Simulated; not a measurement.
Reactions of `[SiH3][CH](S)[GaH2]`.

Isolated molecules relaxed with PBE0-D4/def2-TZVP; ΔE leaves out vibrations. CBS: MP2 limit from def2 TZ/QZ plus the TZ coupled-cluster correction, frozen cores. This one scheme is used for every species, atoms too. For atomizations the MP2-based limit and the directly extrapolated one differ by several kJ/mol either way, and by 10 to 25 for some Ge, Se and Sn compounds, so smaller differences from it don't rank the levels. DFT in def2-TZVPP. B3LYP here is the variant with VWN-RPA as its local correlation; programs differ in this. No spin–orbit coupling; open shells (•) take unrestricted orbitals. Spin–orbit coupling would lower the free atoms: a little for C, S, Si; clearly for Ga. For Ga, Sc, Se outer-core shells are correlated without core-valence functions, so the limit isn't a true one: a few kJ/mol of doubt a bond, and 10 to 20 or more in all where bonds break to atoms. Scalar relativity is left out up to krypton. One conformer a species, not always the lowest. Close contacts that the SMILES don't draw, and that count in the energies: Ga···S 2.58 Å in `[SiH3][CH](S)[GaH2]`; Ga···S 2.61 Å in `S[CH]([GaH2])[SeH]`; Ga···S 2.62 Å in `S[CH2][GaH2]`; Ga···S 2.78 Å in `C[SiH](S)[GaH2]`.

| reaction | B3LYP-D4 (eV) | PBE0-D4 (eV) | PBE-D4 (eV) | CCSD(T)/CBS(def2) (eV) |
| --- | --- | --- | --- | --- |
| `[SiH3][CH](S)[GaH2]` + `C=C(C)O` → `C/C(O)=[CH]/[GaH2]` + `[SiH3]CS` | -0.09 | -0.05 | -0.04 | -0.01 |
| `[SiH3][CH](S)[GaH2]` + `N#COCN` → `N#C[O][GaH2]` + `NCC([SiH3])S` | -1.00 | -0.93 | -0.85 | -0.98 |
| `[SiH3][CH](S)[GaH2]` + SiH₄ → `[SiH3][CH]([SiH3])[GaH2]` + H₂S | -0.60 | -0.60 | -0.53 | -0.61 |
| `[SiH3][CH](S)[GaH2]` → C• + Ga• + 7 H• + S• + Si• | 33.27 | 33.29 | 33.48 | 33.64 |
| `[SiH3][CH](S)[GaH2]` + `C=CNCF` → `C=CN[CH2][GaH2]` + `FC([SiH3])S` | 0.37 | 0.33 | 0.28 | 0.42 |
| `[SiH3][CH](S)[GaH2]` + H₂Se → `S[CH]([GaH2])[SeH]` + SiH₄ | 0.45 | 0.49 | 0.44 | 0.49 |
| `[SiH3][CH](S)[GaH2]` + `[OH][Sc]([F])[O][SiH3]` → `[F][Sc]([O][SiH3])[O][SiH3]` + `S[CH2][GaH2]` | -1.07 | -0.96 | -0.91 | -1.05 |
| `[SiH3][CH](S)[GaH2]` + `NC=O` → `O=CN[SiH3]` + `S[CH2][GaH2]` | -0.43 | -0.36 | -0.34 | -0.43 |
| `[SiH3][CH](S)[GaH2]` → `C[SiH](S)[GaH2]` | -1.27 | -1.35 | -1.37 | -1.19 |
| `[SiH3][CH](S)[GaH2]` + `C=C(N)N` → `NC(N)=C[SiH3]` + `S[CH2][GaH2]` | -0.10 | -0.11 | -0.12 | -0.04 |

Largest T1 diagnostic: 0.016, for `NC=O`.

Wall-clock times of runs on species here (3 to 14 atoms): PBE-D4/def2-TZVPP single point (23 runs), 0.2 to 7 s each on 2 to 4 threads, plus one NVIDIA H100 GPU for one of the runs; B3LYP-D4/def2-TZVPP single point (23 runs), 0.25 to 16 s each on 2 to 4 threads, plus one NVIDIA H100 GPU for one of the runs; PBE0-D4/def2-TZVP relaxation (23 runs), 0.6 s to 2.4 min each on 2 to 4 threads, plus one NVIDIA H100 GPU for 2 of the runs; PBE0-D4/def2-TZVP vibrational analysis (19 runs), 2.9 s to 4.3 min each on 2 to 4 threads, plus one NVIDIA H100 GPU for one of the runs. They ran on various AMD EPYC, Arm Neoverse and Intel Xeon processors (where recorded). Some hosts and some GPUs were shared, so the times are rough. The program was a development build.
